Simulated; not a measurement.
Conformer energy: PBE against PBE0 for 7 heavier d-metal (4d or 5d) species (kcal/mol; each level at its own relaxed geometries; where no basis is named, def2-TZVP with def2 ECPs; DFT functionals carry a dispersion term only where D3 is named).

| species | quantity | PBE |
|---|---|---|
| WF2Cl4, singlet | octahedral, trans Cl/Cl, Cl/F, Cl/F (C2v) above octahedral, trans Cl/Cl, Cl/Cl, F/F (D4h) [sorted bond angles differing by up to 93°] | 1.1 |
| WOF4, singlet | trigonal bipyramidal, trans F/O (C3v) above square pyramidal, O at the apex (C4v) [F–W 1.82/1.92 against 1.85 Å; sorted bond angles differing by up to 75°] | 20.4 |
| WOCl4, singlet | trigonal bipyramidal, trans Cl/O (C3v) above square pyramidal, O at the apex, trans Cl/Cl, Cl/Cl (C4v) [Cl–W 2.25/2.38 against 2.29 Å; sorted bond angles differing by up to 76°] | 13.0 |
| Mo(O)F4 (SMILES [O]=[Mo]([F])([F])([F])[F]), singlet | bonds 4 F–Mo, 1 Mo–O (C3v) above bonds 4 F–Mo, 1 Mo–O (C4v) [F–Mo 1.81/1.90 against 1.83 Å; sorted bond angles differing by up to 75°] | 18.8 |
| WH3F3, singlet | six-coordinate with largest angles of 127° and 127° (C3v) above six-coordinate with largest angles of 165° and 162°, trans F/F, F/H (Cs) [F–W 1.86 against 1.82/1.91 Å; H–W 1.67 against 1.67/1.70/1.72 Å; sorted bond angles differing by up to 57°] | 4.1 |
| WO2(OH)2, singlet | tetrahedral (Cs) above tetrahedral (C2) [another conformation or arrangement] | 0.5 |
| WO(OH)4, singlet | distorted trigonal bipyramidal (Cs) above square pyramidal (C1) [sorted bond angles differing by up to 24°] | 4.4 |

### Question
Predict the sign and size of the difference between PBE and PBE0 for these rows.

### Answer
Over these rows PBE lies above PBE0 in 0 and below it in 6. Mean signed difference -0.54 kcal/mol (median -0.70), mean absolute 0.54 kcal/mol. Range: -1.1 (Mo(O)F4 (SMILES [O]=[Mo]([F])([F])([F])[F]), singlet) to +0.0 (WO2(OH)2, singlet); nearest: WO2(OH)2, singlet.

| species | quantity | PBE | PBE0 | PBE − PBE0 |
|---|---|---|---|---|
| WF2Cl4, singlet | octahedral, trans Cl/Cl, Cl/F, Cl/F (C2v) above octahedral, trans Cl/Cl, Cl/Cl, F/F (D4h) [sorted bond angles differing by up to 93°] | 1.1 | 1.3 | -0.2 |
| WOF4, singlet | trigonal bipyramidal, trans F/O (C3v) above square pyramidal, O at the apex (C4v) [F–W 1.82/1.92 against 1.85 Å; sorted bond angles differing by up to 75°] | 20.4 | 21.1 | -0.8 |
| WOCl4, singlet | trigonal bipyramidal, trans Cl/O (C3v) above square pyramidal, O at the apex, trans Cl/Cl, Cl/Cl (C4v) [Cl–W 2.25/2.38 against 2.29 Å; sorted bond angles differing by up to 76°] | 13.0 | 13.7 | -0.7 |
| Mo(O)F4 (SMILES [O]=[Mo]([F])([F])([F])[F]), singlet | bonds 4 F–Mo, 1 Mo–O (C3v) above bonds 4 F–Mo, 1 Mo–O (C4v) [F–Mo 1.81/1.90 against 1.83 Å; sorted bond angles differing by up to 75°] | 18.8 | 19.9 | -1.1 |
| WH3F3, singlet | six-coordinate with largest angles of 127° and 127° (C3v) above six-coordinate with largest angles of 165° and 162°, trans F/F, F/H (Cs) [F–W 1.86 against 1.82/1.91 Å; H–W 1.67 against 1.67/1.70/1.72 Å; sorted bond angles differing by up to 57°] | 4.1 | 4.2 | -0.2 |
| WO2(OH)2, singlet | tetrahedral (Cs) above tetrahedral (C2) [another conformation or arrangement] | 0.5 | 0.5 | 0.0 |
| WO(OH)4, singlet | distorted trigonal bipyramidal (Cs) above square pyramidal (C1) [sorted bond angles differing by up to 24°] | 4.4 | 5.3 | -0.9 |

Energies are electronic, between relaxed structures, without zero-point terms. PBE0 is itself an approximate functional, so these are differences between two approximations. How the rows were picked: each rests on the lowest structure that PBE0 found for a species, and only if it has the bonds drawn (isomer and cluster sets apart). 11 such values of this class stand on points that pass the checks (modes over 15 cm⁻¹, clear bonding, no singlet with degenerate open orbitals and, where defined, T1 under 0.022 for singlets or 0.03 for open shells and <S²> within 0.1 of the pure value); species with a large T1 in CCSD(T) are not taken. For 9 of them PBE reaches like points (same bonds, angles within 12°, torsions within 30°, angle sums at three-coordinate atoms within 8°; open shells and d metals also within 0.045 Å and 12 % in the top mode, and no diatomic both longer by over 0.015 Å and stiffer by over 3 % at one level) that pass too; the other 2 are left out, so the spread may be understated. These 7, one a species, are a random draw from those not tabulated elsewhere. Differences are taken before rounding.

WF2Cl4, singlet, WOF4, singlet, WOCl4, singlet, WH3F3, singlet, WO2(OH)2, singlet, WO(OH)4, singlet: Spin–orbit coupling is left out, which matters for heavy atoms.
